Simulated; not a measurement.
The beryllium ion Be2+, 2 electrons, occupied as [He]. Method: Dirac Kohn-Sham, PW91, spin-unpolarised, spherical densities, finite nucleus; Fermi nuclear charge, rms radius 2.519 fm; computed with a radial shooting solver on a logarithmic mesh with Libxc functionals.

Normalised radial functions P(r) = r R(r) (large component), r in bohr:

```
   r/bohr * 1s1/2 (the largest magnitude, 1.39, reaches the edge; | marks zero)
  0.02525 |            *
  0.03184 |               *
  0.04015 |                   *
  0.05063 |                       *
  0.06386 |                            *
  0.08053 |                                 *
   0.1016 |                                       *
   0.1281 |                                            *
   0.1628 |                                                 *
   0.2053 |                                                    *
    0.259 |                                                      *
   0.3266 |                                                     *
   0.4118 |                                                 *
   0.5194 |                                         *
    0.655 |                                *
    0.826 |                      *
    1.042 |             *
    1.314 |      *
    1.657 |  *
```

1s1/2: eigenvalue -132.54 eV, 0 radial nodes, <r> = 0.417 bohr, 90 % of the charge inside 0.752 bohr.

Run time: the calculation behind this took 0.04 s on one thread of Intel Xeon Platinum 8375C. The host was shared, so the time is rough.
